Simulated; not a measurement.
Program: an electronic-structure code.

Input:

```yaml
accuracy: low
crystal:
  lattice:
    - [6.92, 0.0, 0.0]
    - [-5.19, 8.989344, 0.0]
    - [0.0, 0.0, 5.53254]
  atoms:
    - { symbol: Tl, position: [-0.00873779, -0.03204262, -0.04819838] }
    - { symbol: Tl, position: [0.25769422, 0.31263796, 0.62327997] }
    - { symbol: Tl, position: [-0.00730938, 0.25682113, 0.04454591] }
    - { symbol: Tl, position: [0.21932546, 0.5034187, 0.33452668] }
    - { symbol: Tl, position: [-0.07467215, 0.68392909, 0.07294158] }
    - { symbol: Tl, position: [0.22070639, 0.83516973, 0.5501059] }
    - { symbol: Tl, position: [0.48156821, 0.08472778, -0.01801759] }
    - { symbol: Tl, position: [0.54151099, 0.15776695, 0.516097] }
    - { symbol: Tl, position: [0.51378606, 0.36635238, 0.12745874] }
    - { symbol: Tl, position: [0.70140191, 0.69366585, 0.58531036] }
    - { symbol: Tl, position: [0.39811287, 0.73800443, -0.04837916] }
    - { symbol: Tl, position: [0.83747431, 1.03929098, 0.43215085] }
    - { symbol: Tl, position: [0.93887102, 0.46659476, 0.7794871] }
basis:
  ecutwfc: 420.0
kpoints:
  mp_grid: { grid: [2, 1, 2] }
hamiltonian:
  xc: pbesol
scf:
  occupations: { method: fermi_dirac, width: 0.05 }
  lower_state_search: "off"
  max_iter: 67
md:
  timestep: 4.5
  n_steps: 25
  ensemble: nvt
  temperature: 2100.0
  initial_velocities: maxwell_boltzmann
  seed: 826861
  friction: 0.02
```

Command:

```bash
$ dft run input.yaml --threads 1 --pin off --max-ram 3072MiB --backend cpu --events-out ev --progress --plain --runs-dir out
```

Q: What does the program answer?

A: The input was rejected before any iteration.

```
Error: YAML parse error: error: line 34 column 13: unknown variant `nvt`, expected one of nve, nve_milne, nvt_langevin, nvt_nose_hoover, npt_langevin
  --> <input>:34:13
   |
32 |   timestep: 4.5
33 |   n_steps: 25
34 |   ensemble: nvt
   |             ^ unknown variant `nvt`, expected one of nve, nve_milne, nvt_langevin, nvt_nose_hoover, npt_langevin
35 |   temperature: 2100.0
36 |   initial_velocities: maxwell_boltzmann
```

The PBEsol dynamics run behind this (13 atoms in its input) lasted 0.02 s of wall time on one thread of Arm Neoverse V1. The host was shared, so the time is rough. The program was a development build.
